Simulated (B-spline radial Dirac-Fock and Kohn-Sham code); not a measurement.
# Subshell cross sections of Hg, photon energy 2670 eV

System: the Hg atom in the configuration [Xe] 4f14 5d10 6s2.

Method: independent-particle photoionisation in a Dirac-Hartree-Slater potential with a Latter tail, all multipoles, thresholds from Dirac-Fock ΔSCF. Computed with a radial B-spline solver. The asymmetry parameter β is from the dipole term alone. Kinetic energies are from the vacuum level.

The last column is dσ/dΩ = σ/(4π) · [1 + β P₂(cos θ)] at θ = 90° from the polarisation vector of linearly polarised light.

| subshell | electrons | binding (eV) | kinetic (eV) | σ (kb) | β | dσ/dΩ (kb/sr) |
| --- | --- | --- | --- | --- | --- | --- |
| 3d3/2 | 4 | 2393.8 | 276.2 | 250 | 0.46 | 15.3 |
| 3d5/2 | 6 | 2303.1 | 366.9 | ? | ? | ? |
| 4s | 2 | 816.1 | 1853.9 | 12.0 | 1.88 | 0.0550 |
| 4p1/2 | 2 | 693.4 | 1976.6 | 14.7 | 1.64 | 0.209 |
| 4p3/2 | 4 | 588.7 | 2081.3 | 33.6 | 1.64 | 0.487 |
| 4d3/2 | 4 | 388.4 | 2281.6 | 37.0 | 1.35 | 0.964 |
| 4d5/2 | 6 | 368.9 | 2301.1 | 51.9 | 1.35 | 1.34 |
| 4f5/2 | 6 | 108.9 | 2561.1 | 16.8 | 1.05 | 0.632 |
| 4f7/2 | 8 | 104.9 | 2565.1 | 21.1 | 1.04 | 0.809 |
| 5s | 2 | 133.4 | 2536.6 | 2.67 | 1.90 | 0.0111 |
| 5p1/2 | 2 | 91.42 | 2578.6 | 2.84 | 1.71 | 0.0326 |
| 5p3/2 | 4 | 73.36 | 2596.6 | 5.95 | 1.70 | 0.0707 |
| 5d3/2 | 4 | 15.14 | 2654.9 | 3.71 | 1.40 | 0.0879 |
| 5d5/2 | 6 | 13.35 | 2656.6 | 4.97 | 1.39 | 0.121 |
| 6s | 2 | 8.51 | 2661.5 | 0.251 | 1.90 | 0.00103 |

Question: What are σ and β for 3d5/2?

Answer: σ = 354 kb, the largest of all subshells and 44 % of the total, and β = 0.66, which gives dσ/dΩ = 18.9 kb/sr.

Run: 5.8 s of CPU time on 1 thread of Neoverse-V1 (shared host), peak memory 0.47 GiB.
